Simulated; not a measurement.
Reactions of CH2BNO (`BOC#N`).

Gas-phase electronic energies from the program, PBE0-D4/def2-TZVP geometries. CBS: MP2 limit from def2 TZ/QZ plus the TZ coupled-cluster correction, frozen cores. This one scheme is used for every species, atoms too. DFT in def2-TZVPP. Open shells (•) are unrestricted, without spin–orbit coupling. Spin–orbit coupling would lower the free atoms: a little for B, C, O. Bonds to Br, Ga are less sure, by a few kJ/mol each and by 10 to 20 or more in all where they break to atoms, as the def2 sets lack core-valence functions. Scalar relativity is left out up to krypton. Each species was taken in one conformer, which may not be the lowest. Close contacts that the SMILES don't draw, and that count in the energies: Br···B 2.32 Å in `BCBr`.

| reaction | B2PLYP (kcal/mol) | CCSD(T)/CBS(def2) (kcal/mol) |
| --- | --- | --- |
| `BOC#N` + `CC(O)F` → `BOC(C)F` + `N#CO` | -2.5 | -2.4 |
| `BOC#N` + `[SiH3][SiH2]N[SiH2]Cl` → `BN([SiH2][SiH3])[SiH2]Cl` + `N#CO` | 1.7 | 0.7 |
| `BOC#N` + `O=CO` → `N#COC=O` + `BO` | 4.4 | 4.4 |
| `BOC#N` + `[F][GaH][F]` → `N#[C][Ga]([F])[F]` + `BO` | -28.3 | -30.1 |
| `BOC#N` + `NCCN` → `BNCCN` + `N#CO` | -8.8 | -8.7 |
| `BOC#N` + `CBr` → `BCBr` + `N#CO` | 27.0 | 25.2 |
| `BOC#N` + `C#CS` → `BSC#C` + `N#CO` | 17.4 | 15.3 |
| `BOC#N` → B• + C• + 2 H• + N• + O• | 608.6 | 605.8 |
| `BOC#N` + `CCN[SiH3]` → `BN([SiH3])CC` + `N#CO` | -3.7 | -5.1 |

Largest T1 diagnostic: 0.017, for `N#COC=O`.

Wall times of runs on species here (4 to 15 atoms): PBE0-D4/def2-TZVPP single point (19 runs), 0.65 to 10 s each on 2 to 4 threads, plus one NVIDIA H100 GPU for one of the runs; PBE0-D4/def2-TZVP vibrational analysis (16 runs), 9 s to 7.2 min each on 2 to 4 threads, plus one NVIDIA H100 GPU for one of the runs. They ran on various AMD EPYC, Arm Neoverse and Intel Xeon processors (where recorded). Some hosts and some GPUs were shared, and the program was a development build.
